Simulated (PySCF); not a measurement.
**MP2, SCS-MP2 and SOS-MP2 from spin components**

System: phosphorus nitride (NP), singlet, geometry from GFN2-xTB. Level: MP2/def2-TZVP (PySCF). Sums are taken with unrounded values, so a last digit can differ.

The PySCF input:
```python
from pyscf import gto, scf, mp

mol = gto.M(
    atom='''
N    -0.000000   -0.000000   -0.994361
P     0.000000    0.000000    0.464035
''',
    basis='def2-tzvp',
    charge=0,
    spin=0,
    verbose=4,
)

mf = scf.RHF(mol)
mf.kernel()

pt = mp.MP2(mf)
pt.kernel()
print('E(MP2) = %.10f' % pt.e_tot)
```

It gave an SCF energy of -395.177366 Eh, a same-spin correlation energy of -0.119203 Eh and an opposite-spin one of -0.342837 Eh.

### Question
Work out the MP2, SCS-MP2 (6/5 and 1/3) and SOS-MP2 (1.3 and 0) correlation and total energies.

### Answer
MP2: -0.342837 + (-0.119203) = -0.462040 Eh, total -395.639406 Eh, as the program printed. SCS-MP2: 1.2 × (-0.342837) + (-0.119203)/3 = -0.451139 Eh, total -395.628505 Eh. SOS-MP2: 1.3 × (-0.342837) = -0.445688 Eh, total -395.623055 Eh. Opposite spins carry 74 % of the MP2 correlation; same-spin pairs are already kept apart by exchange.
